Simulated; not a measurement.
W(NEt)Br4 (C2H5Br4NW) was relaxed with r2SCAN-D4 (def2-SVP) in these states: charge +1 doublet, neutral singlet, neutral triplet. The geometries follow in no particular order.

In the def2 sets W takes a core potential; there is no spin–orbit coupling.

A:

```xyz
13

W     0.260    1.844   -0.417
N    -0.147    0.175   -0.460
C    -0.446   -1.216   -0.408
C    -0.050   -1.828    0.932
H    -1.528   -1.341   -0.597
H     0.085   -1.711   -1.242
H    -0.291   -2.901    0.936
H     1.029   -1.709    1.109
H    -0.592   -1.342    1.756
Br   -0.523    2.822   -2.607
Br    2.577    1.999   -1.404
Br    1.370    2.203    1.815
Br   -1.744    3.004    0.587
```

B:

```xyz
13

W    -0.126   -1.511   -1.224
N     0.247   -0.462    0.076
C     0.505    0.476    1.111
C    -0.227    1.793    0.869
H     0.196    0.014    2.067
H     1.599    0.628    1.160
H     0.003    2.494    1.684
H     0.088    2.244   -0.083
H    -1.314    1.634    0.835
Br    1.046   -3.611   -0.600
Br    1.751   -1.055   -2.792
Br   -1.539   -0.068   -2.674
Br   -2.230   -2.575   -0.428
```

C:

```xyz
13

W    -1.081    0.762   -1.399
N    -0.422    0.178    0.066
C     0.178   -0.394    1.226
C     1.489   -1.104    0.900
H     0.327    0.431    1.947
H    -0.565   -1.084    1.667
H     1.898   -1.520    1.833
H     1.328   -1.931    0.194
H     2.227   -0.406    0.480
Br   -2.897    2.425   -0.602
Br   -2.812   -0.819   -1.889
Br    0.602    0.239   -3.018
Br   -0.272    3.223   -1.405
```

Judge from the bond lengths which geometry belongs to which state (an estimate).

A is the neutral triplet (W1–Br11 2.523 Å, W1–Br12 2.519 Å, W1–Br10 2.524 Å); B is the neutral singlet (W1–Br11 2.488 Å, W1–Br12 2.486 Å, W1–Br10 2.485 Å); C is the charge +1 doublet (W1–Br11 2.395 Å, W1–Br12 2.393 Å, W1–Br10 2.589 Å).

In the charge 1 doublet, Br10 and Br13 lie 2.86 Å apart (atoms count from 1), so these atoms are partly bonded to each other.

Cost: 3 timed runs behind this (r2SCAN-D4/def2-SVP relaxation; inputs of 13 atoms) needed 37 to 61 s of wall time each, on one NVIDIA H100 GPU, with 2 threads of AMD EPYC 7R13. Launch command: `dft run in.yaml --threads 2 --pin off --events-out ev --progress --plain --max-ram 32768MiB --backend cuda --devices 0, --max-vram 18GiB`. The hosts and some GPUs were shared with other jobs. The program was a development build.
